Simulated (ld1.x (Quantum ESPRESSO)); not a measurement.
# Pseudopotential generation for U: TM semilocal, BLYP, scalar-relativistic.

ld1.x (Quantum ESPRESSO) 7.5 was run on this input:

```
&input
   title='U', zed=92., rel=1, dft='BLYP', iswitch=3,
   config='[Rn] 5f3 6d1 7s1.5 7p0.5',
   nld=4, rlderiv=4.20, eminld=-6.0, emaxld=5.0, deld=0.02
 /
 &inputp
   pseudotype=1, tm=.true., lloc=2,
   nlcc=.true., rcore=1.25,
   file_pseudopw='U.pp', file_wfcaegen='ae.wfc', file_wfcncgen='nc.wfc'
 /
4
6S  1  0   2.00   0.00  2.00  2.00  0.0
6P  2  1   6.00   0.00  3.10  3.10  0.0
5F  4  3   3.00   0.00  1.50  1.50  0.0
6D  3  2   1.00   0.00  3.85  3.85  0.0
 &test
   configts(1)='5f3 6s2 6p6 6d1 7s1.5 7p0.5'
 /
```

Command:

```bash
ld1.x < U.in > U.out
```

Output (shortened: banner, matrices, multipoles, cross overlaps and the repeated all-electron block are left out):

```
[... start of the log left out ...]
     Computing the partial wave expansion
     R is outside the sphere for l=    0 j= 0.00
     R is outside the sphere for l=    1 j= 0.00
       no projector for channel:   2
     R is outside the sphere for l=    3 j= 0.00

     ---------------------- Testing the pseudopotential ----------------------

     U
     scalar relativistic calculation

     atomic number is 92.00   valence charge is 14.00
     dft =BLYP   lsd =0 sic =0 latt =0  beta=0.20 tr2=1.0E-14
     mesh =1291 r(mesh) =  99.80432 xmin = -7.00 dx = 0.01250

     n l     nl             e AE (Ry)        e PS (Ry)    De AE-PS (Ry)
     4 3     5F   1( 3.00)       -0.28015       -0.00000       -0.28015  !
     1 0     6S   1( 2.00)       -3.55660       -0.00000       -3.55660  !
     2 1     6P   1( 6.00)       -1.74411       -0.00000       -1.74411  !
     3 2     6D   1( 1.00)       -0.20075       -0.00000       -0.20075  !
     2 0     7S   1( 1.50)       -0.33541       -0.00000       -0.33541  !
     3 1     7P   1( 0.50)       -0.10024       -0.00457       -0.09567  !

     eps = 3.4E-01  iter =201

     Etot =  -55960.550139 Ry,  -27980.275069 Ha, -761382.072183 eV
     Etotps =   -53.076214 Ry,     -26.538107 Ha,    -722.138675 eV

     Ekin =      53.732859 Ry,      26.866430 Ha,     731.072793 eV
     Encl =    -118.111509 Ry,     -59.055755 Ha,   -1606.988949 eV
     Ehrt =      39.394133 Ry,      19.697067 Ha,     535.984486 eV
     Ecxc =     -24.564701 Ry,     -12.282350 Ha,    -334.219779 eV
     (Ecc =     -14.812286 Ry,      -7.406143 Ha,    -201.531415 eV)
     Epseu=      -3.526996 Ry,      -1.763498 Ha,     -47.987226 eV

     ---------------------- End of pseudopotential test ----------------------
```

The run took about 2.8 s on one core of a shared server CPU.
